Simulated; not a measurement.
Molecular dynamics of F₂H₃NOZr

Input:

```yaml
crystal:
  periodic: [false, false, false]
  atoms:
    - { symbol: Zr, position_ang: [-0.074846, -0.029891, -0.062165] }
    - { symbol: O, position_ang: [-0.263116, -0.215918, 1.853953] }
    - { symbol: H, position_ang: [-0.551716, 0.014641, 2.747829] }
    - { symbol: F, position_ang: [1.800287, 0.152452, -0.465453] }
    - { symbol: "N", position_ang: [-0.99588, 1.65742, -0.739447] }
    - { symbol: H, position_ang: [-1.980822, 1.736269, -1.020203] }
    - { symbol: H, position_ang: [-0.569426, 2.588145, -0.823181] }
    - { symbol: F, position_ang: [-0.96178, -1.524518, -0.893834] }
basis:
  gaussian: { orbitals: def2-SVP }
hamiltonian:
  xc: pbe
md:
  timestep: 0.5
  n_steps: 150
  ensemble: nve
  temperature: 700.0
  initial_velocities: maxwell_boltzmann
  seed: 169632
```

Command:

```bash
$ dft run input.yaml --threads 2 --pin off --max-ram 3072MiB --backend cpu --events-out ev --progress --plain --runs-dir out
```

It starts from a relaxed structure.

Output, in part (one step line in 6, the closing report, with atoms numbered from 0):

```
md step     0: t =     0.00 fs  T =   700.0 K  F+E_penalty+E_count = -10292.01568107 eV  E_kin = 0.542892 eV  conserved = -10291.47278907 eV  (27 SCF iters)
md step     6: t =     3.00 fs  T =   595.9 K  F+E_penalty+E_count = -10291.93346383 eV  E_kin = 0.462160 eV  conserved = -10291.47130418 eV  (29 SCF iters)
md step    12: t =     6.00 fs  T =   459.1 K  F+E_penalty+E_count = -10291.82688400 eV  E_kin = 0.356074 eV  conserved = -10291.47081019 eV  (29 SCF iters)
md step    18: t =     9.00 fs  T =   403.6 K  F+E_penalty+E_count = -10291.78538257 eV  E_kin = 0.313021 eV  conserved = -10291.47236199 eV  (28 SCF iters)
md step    24: t =    12.00 fs  T =   244.1 K  F+E_penalty+E_count = -10291.66034850 eV  E_kin = 0.189319 eV  conserved = -10291.47102946 eV  (29 SCF iters)
md step    30: t =    15.00 fs  T =   208.3 K  F+E_penalty+E_count = -10291.63263074 eV  E_kin = 0.161511 eV  conserved = -10291.47111954 eV  (30 SCF iters)
md step    36: t =    18.00 fs  T =   247.8 K  F+E_penalty+E_count = -10291.66385878 eV  E_kin = 0.192221 eV  conserved = -10291.47163811 eV  (30 SCF iters)
md step    42: t =    21.00 fs  T =   325.9 K  F+E_penalty+E_count = -10291.72424378 eV  E_kin = 0.252723 eV  conserved = -10291.47152125 eV  (29 SCF iters)
md step    48: t =    24.00 fs  T =   434.2 K  F+E_penalty+E_count = -10291.80833847 eV  E_kin = 0.336732 eV  conserved = -10291.47160666 eV  (29 SCF iters)
md step    54: t =    27.00 fs  T =   471.6 K  F+E_penalty+E_count = -10291.83693005 eV  E_kin = 0.365770 eV  conserved = -10291.47115964 eV  (29 SCF iters)
md step    60: t =    30.00 fs  T =   549.5 K  F+E_penalty+E_count = -10291.89847353 eV  E_kin = 0.426181 eV  conserved = -10291.47229270 eV  (29 SCF iters)
md step    66: t =    33.00 fs  T =   472.3 K  F+E_penalty+E_count = -10291.83788301 eV  E_kin = 0.366288 eV  conserved = -10291.47159492 eV  (29 SCF iters)
md step    72: t =    36.00 fs  T =   314.7 K  F+E_penalty+E_count = -10291.71471044 eV  E_kin = 0.244032 eV  conserved = -10291.47067801 eV  (29 SCF iters)
md step    78: t =    39.00 fs  T =   313.2 K  F+E_penalty+E_count = -10291.71531818 eV  E_kin = 0.242897 eV  conserved = -10291.47242127 eV  (29 SCF iters)
md step    84: t =    42.00 fs  T =   224.3 K  F+E_penalty+E_count = -10291.64504696 eV  E_kin = 0.173946 eV  conserved = -10291.47110106 eV  (30 SCF iters)
md step    90: t =    45.00 fs  T =   212.1 K  F+E_penalty+E_count = -10291.63512066 eV  E_kin = 0.164495 eV  conserved = -10291.47062589 eV  (29 SCF iters)
md step    96: t =    48.00 fs  T =   324.5 K  F+E_penalty+E_count = -10291.72394768 eV  E_kin = 0.251691 eV  conserved = -10291.47225672 eV  (29 SCF iters)
md step   102: t =    51.00 fs  T =   282.2 K  F+E_penalty+E_count = -10291.68979584 eV  E_kin = 0.218862 eV  conserved = -10291.47093384 eV  (30 SCF iters)
md step   108: t =    54.00 fs  T =   283.6 K  F+E_penalty+E_count = -10291.69102576 eV  E_kin = 0.219954 eV  conserved = -10291.47107131 eV  (29 SCF iters)
md step   114: t =    57.00 fs  T =   259.6 K  F+E_penalty+E_count = -10291.67279306 eV  E_kin = 0.201334 eV  conserved = -10291.47145892 eV  (29 SCF iters)
md step   120: t =    60.00 fs  T =   220.5 K  F+E_penalty+E_count = -10291.64231667 eV  E_kin = 0.171033 eV  conserved = -10291.47128393 eV  (30 SCF iters)
md step   126: t =    63.00 fs  T =   233.5 K  F+E_penalty+E_count = -10291.65257827 eV  E_kin = 0.181063 eV  conserved = -10291.47151502 eV  (29 SCF iters)
md step   132: t =    66.00 fs  T =   208.1 K  F+E_penalty+E_count = -10291.63215723 eV  E_kin = 0.161393 eV  conserved = -10291.47076415 eV  (30 SCF iters)
md step   138: t =    69.00 fs  T =   339.4 K  F+E_penalty+E_count = -10291.73539400 eV  E_kin = 0.263234 eV  conserved = -10291.47216043 eV  (29 SCF iters)
md step   144: t =    72.00 fs  T =   387.7 K  F+E_penalty+E_count = -10291.77236440 eV  E_kin = 0.300665 eV  conserved = -10291.47169971 eV  (28 SCF iters)
md step   150: t =    75.00 fs  T =   367.3 K  F+E_penalty+E_count = -10291.75548757 eV  E_kin = 0.284897 eV  conserved = -10291.47059022 eV  (29 SCF iters)
Total energy: -10291.75556799 eV, -378.2150411212 hartree
Atom 0 at    -0.065484     0.001043    -0.053740 Å, force    -0.444243     0.219237    -0.599443 eV/Å
Atom 1 at    -0.217256    -0.103962     1.857663 Å, force    -0.191384     0.059489     1.539602 eV/Å
Atom 2 at    -0.333928    -0.106620     2.853299 Å, force     0.189050    -0.024652    -1.668376 eV/Å
Atom 3 at     1.862764    -0.115619    -0.427861 Å, force    -0.780879     0.308470     0.031601 eV/Å
Atom 4 at    -1.261475     1.628783    -0.705951 Å, force     0.150757     0.427297    -0.263847 eV/Å
Atom 5 at    -1.886981     1.636167    -1.571899 Å, force     0.928022    -0.004076     1.231130 eV/Å
Atom 6 at    -1.265051     2.610818    -0.296391 Å, force    -0.063315    -1.269152    -0.564568 eV/Å
Atom 7 at    -0.891641    -1.467602    -1.003973 Å, force     0.211992     0.283388     0.293901 eV/Å
Dipole moment:    -0.301774     0.446707     0.414457 e Å
```

The run went to its last step. The conserved energy stayed within 0.32 meV per atom of its start (net change 0.27 meV per atom), so the integration is sound. A run of 0.075 ps of so small a system gives no equilibrium averages.

The same pairs are bonded in the first frame and the last. Pairs count as bonded within 1.25 times the sum of covalent radii (0.12 Å more for H–H).

Last frame:

```xyz
8
Properties=species:S:1:pos:R:3
Zr -0.066 0.001 -0.054
O -0.217 -0.104 1.858
H -0.334 -0.107 2.853
F 1.863 -0.116 -0.428
N -1.262 1.629 -0.706
H -1.887 1.636 -1.572
H -1.265 2.611 -0.296
F -0.892 -1.468 -1.004
```

Run time: 6.9 min on 2 threads of Intel(R) Xeon(R) Platinum 8259CL CPU @ 2.50GHz (Skylake/Cascade Lake), with other jobs on the host, peak memory 0.16 GiB.
